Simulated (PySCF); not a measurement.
## Spinor energies of Pa(66+) (protactinium, charge +66)

Start: [Ar] 3d7; 3d3/2 filled at m_j = -3/2, -1/2, +1/2, +3/2; 3d5/2 filled at m_j = +1/2, +3/2, +5/2. Calculated with PySCF 2.14 in an uncontracted even-tempered set (15 s from 23 bohr⁻², ratio 2.8; 13 p from 29 bohr⁻², ratio 2.8; 8 d from 29 bohr⁻², ratio 2.8; 3 f from 100 bohr⁻², ratio 3): generalised Hartree-Fock with the X2C-1e Hamiltonian and a Gaussian nucleus; one run each with spin-orbit coupling (SO) switched off, then screened by Boettger's factors.

```csv
spinor shell,electrons,"ε, spin-free (eV)","ε, screened SO (eV)",weight of nominal j (screened SO),"rms radius, screened SO (bohr)"
1s1/2,2,-117973.4,-117896.5,1.000,0.0155
2s1/2,2,-25815.5,-25788.6,1.000,0.0626
2p1/2,2,-22343.2,-25038.2,1.000,0.0525
2p3/2,4,-22343.2,-21367.3,1.000,0.0617
3s1/2,2,-9584.7,-9576.5,1.000,0.156
3p1/2,2,-8583.3,-9266.9,1.000,0.148
3d3/2,4,-7783.3,-7889.9,0.998,0.141
3d5/2,3,-7783.3,-7702.7,0.999,0.145
```

Where does 3p3/2 lie, and what is the 3p spin-orbit splitting (screened SO)?

At -8327.9 eV, 938.94 eV above 3p1/2.

```csv
quantity,spin-free,screened SO
E (hartree),-22871.40692,-22953.96307
M_J,9/2,9/2
⟨J²⟩,24.750,24.750
⟨L²⟩,12.000,16.617
⟨S²⟩,3.750,2.495
```

Each row is a mean over spinors that exchange with the open shell spreads, by up to 51.677 eV (3p3/2).

Breit and QED terms are absent; they matter most for the inner s and p1/2 levels.

Densities and radii are taken from the X2C orbitals without a picture-change correction, which distorts them close to the nucleus.

Without spin-orbit coupling the j labels of p, d and f shells carry no meaning; the spin-free column gives the mean over the occupied spinors of each nl shell.

Run times: of two timed runs behind this, the shorter took 4.2 s of wall time and the longer 9.9 s, on one thread of AMD EPYC 7R13. The hosts were shared with other jobs, which can slow a run. Work shared with other runs, such as the integrals, isn't counted.
